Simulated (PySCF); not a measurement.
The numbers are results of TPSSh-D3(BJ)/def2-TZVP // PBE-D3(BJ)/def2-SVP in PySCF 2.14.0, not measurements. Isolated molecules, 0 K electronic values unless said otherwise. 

Reference species: [Ti(H)4] (neutral, multiplicity 1).

* **HOMO–LUMO gap**: 4.63 eV
* **charge on the central atom (meta-Löwdin)**: 1.04 e
* **LUMO**: -3.60 eV
* **coordination number**: 4

Changed species: [Ti(CH3)4] (0 of 4 CH3 replaced by H; the reference has 4 of 4 CH3 replaced by H).

**Question.** Predict the effect on the HOMO–LUMO gap, charge on the central atom (meta-Löwdin), LUMO and coordination number.

**Answer.** the HOMO–LUMO gap rises by 0.16 eV, to 4.79 eV; the charge on the central atom (meta-Löwdin) rises by 0.25 e, to 1.29 e; the LUMO rises by 1.61 eV, to -1.99 eV; the coordination number stays essentially unchanged.
